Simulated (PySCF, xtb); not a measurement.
B(Me)2(OH)(NH3) (C2H10BNO), SMILES CB(C)O.N (of its parts, which are bonded in the computed structure), neutral, multiplicity 1. Other conformers were not sampled.

Harmonic wavenumbers (cm⁻¹) from GFN2-xTB (xtb) at its own minimum, in rising order: 86, 144, 161, 223, 240, 278, 303, 350, 382, 437, 596, 609, 702, 813, 854, 869, 933, 960, 1128, 1140, 1182, 1396, 1406, 1492, 1501, 1515, 1525, 1528, 1533, 2981, 3013, 3022, 3027, 3038, 3051, 3436, 3469, 3480, 3653.

Problem. What does PBE0-D3(BJ)/def2-SVP in PySCF give at its own minimum? (The exact figures need the calculation; the answer reports its results.)

Solution. 161, 196, 212, 235, 260, 294, 321, 363, 392, 482, 685, 688, 778, 786, 834, 863, 952, 991, 1192, 1211, 1242, 1319, 1324, 1435, 1446, 1451, 1458, 1609, 1619, 3011, 3024, 3094, 3104, 3123, 3130, 3485, 3620, 3630, 3935. Paired by order, the mean absolute difference is 62 cm⁻¹ and the zero-point energies are 80.7 and 82.9 kcal/mol.
